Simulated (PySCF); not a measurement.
HLiO, triplet, geometry from GFN2-xTB (such geometries of metal compounds can be far from the true shape) (a higher spin typed on purpose: for a closed-shell molecule this is an excited state); PBE0/6-31G*, IEF-PCM(methanol) run with PySCF.

The PySCF input:
```python
from pyscf import gto, scf, dft, solvent

mol = gto.M(
    atom='''
Li   -0.000000   -0.000000   -1.628203
O     0.000000    0.000000    0.435993
H     0.000000    0.000000    1.396669
''',
    basis='6-31g*',
    charge=0,
    spin=2,
    verbose=4,
)

mf = dft.UKS(mol)
mf.xc = 'pbe0'
mf = mf.PCM()
mf.with_solvent.method = 'IEF-PCM'
mf.with_solvent.eps = 32.613
mf.with_solvent.lebedev_order = 41
mf.kernel()
```

It wrote (shortened):

```
PySCF version 2.14.0

[INPUT] verbose = 4
[INPUT] num. atoms = 3
[INPUT] num. electrons = 12
[INPUT] charge = 0
[INPUT] spin (= nelec alpha-beta = 2S) = 2
[INPUT] symmetry False subgroup None
[INPUT] Mole.unit = angstrom
[INPUT] Symbol           X                Y                Z      unit          X                Y                Z       unit  Magmom
[INPUT]  1 Li     0.000000000000   0.000000000000  -1.628203000000 AA    0.000000000000   0.000000000000  -3.076857745195 Bohr   0.0
[INPUT]  2 O      0.000000000000   0.000000000000   0.435993000000 AA    0.000000000000   0.000000000000   0.823907362227 Bohr   0.0
[INPUT]  3 H      0.000000000000   0.000000000000   1.396669000000 AA    0.000000000000   0.000000000000   2.639321896670 Bohr   0.0

nuclear repulsion = 11.0841722084011
number of shells = 14
number of NR pGTOs = 58
number of NR cGTOs = 30
basis = 6-31g*
ecp = {}

******** <class 'pyscf.solvent._attach_solvent.PCMUKS'> ********
method = PCMUKS
initial guess = minao
damping factor = 0
level_shift factor = 0
DIIS = <class 'pyscf.scf.diis.CDIIS'>
diis_start_cycle = 1
diis_space = 8
diis_damp = 0
SCF conv_tol = 1e-09
SCF conv_tol_grad = None
SCF max_cycles = 50
direct_scf = True
direct_scf_tol = 1e-13
number electrons alpha = 7  beta = 5
XC library pyscf.dft.libxc version 7.1.2
    S. Lehtola, C. Steigemann, M. J. T. Oliveira, and M. A. L. Marques,  SoftwareX 7, 1–5 (2018)
XC functionals = pbe0
    C. Adamo and V. Barone,  J. Chem. Phys. 110, 6158 (1999)
    M. Ernzerhof and G. E. Scuseria,  J. Chem. Phys. 110, 5029 (1999)
radial grids:
    Treutler-Ahlrichs [JCP 102, 346 (1995); DOI:10.1063/1.469408] (M4) radial grids

becke partition: Becke, JCP 88, 2547 (1988); DOI:10.1063/1.454033
pruning grids: <function nwchem_prune>
grids dens level: 3
symmetrized grids: False
atomic radii adjust function: <function treutler_atomic_radii_adjust>
small_rho_cutoff = 0
******** <class 'pyscf.solvent.pcm.PCM'> (In testing) ********

WARN: PCM is an experimental feature. It is still in testing.
Features and APIs may be changed in the future.

lebedev_order = 41 (590 grids per sphere)
eps = 32.613
frozen = False
Set gradient conv threshold to 3.16228e-05
tot grids = 37616
PCM E_diel = -0.000960602395032738
Solvent Energy = -0.000960602395032738
init E= -83.0382164678309

PCM E_diel = -0.0105986743482567
Solvent Energy = -0.0105986743482567
cycle= 1 E= -83.1109801091696  delta_E= -0.0728  |g|= 0.177  |ddm|= 1.03

PCM E_diel = -0.0109487416443148
Solvent Energy = -0.0109487416443148
cycle= 2 E= -83.1179127844186  delta_E= -0.00693  |g|= 0.157  |ddm|= 0.269

PCM E_diel = -0.0125617906247682
Solvent Energy = -0.0125617906247682
cycle= 3 E= -83.1279625459436  delta_E= -0.01  |g|= 0.0216  |ddm|= 0.121

PCM E_diel = -0.014105957444341
Solvent Energy = -0.014105957444341
cycle= 4 E= -83.1286276984502  delta_E= -0.000665  |g|= 0.00557  |ddm|= 0.0628

PCM E_diel = -0.0151975294314224
Solvent Energy = -0.0151975294314224
cycle= 5 E= -83.1288336731273  delta_E= -0.000206  |g|= 0.00223  |ddm|= 0.041

PCM E_diel = -0.015997645661678
Solvent Energy = -0.015997645661678
cycle= 6 E= -83.1288817725656  delta_E= -4.81e-05  |g|= 0.00033  |ddm|= 0.0261

PCM E_diel = -0.0160888884857413
Solvent Energy = -0.0160888884857413
cycle= 7 E= -83.1288824786798  delta_E= -7.06e-07  |g|= 5.56e-05  |ddm|= 0.00276

PCM E_diel = -0.016099293004334
Solvent Energy = -0.016099293004334
cycle= 8 E= -83.1288824903749  delta_E= -1.17e-08  |g|= 9.88e-06  |ddm|= 0.000322

PCM E_diel = -0.0161009283356738
Solvent Energy = -0.0161009283356738
cycle= 9 E= -83.1288824906978  delta_E= -3.23e-10  |g|= 1.61e-06  |ddm|= 6.61e-05

PCM E_diel = -0.0161010011652462
Solvent Energy = -0.0161010011652462
Extra cycle  E= -83.1288824907104  delta_E= -1.26e-11  |g|= 1.21e-06  |ddm|= 7.72e-06
converged SCF energy = -83.1288824907104  <S^2> = 2.0022521  2S+1 = 3.001501
```
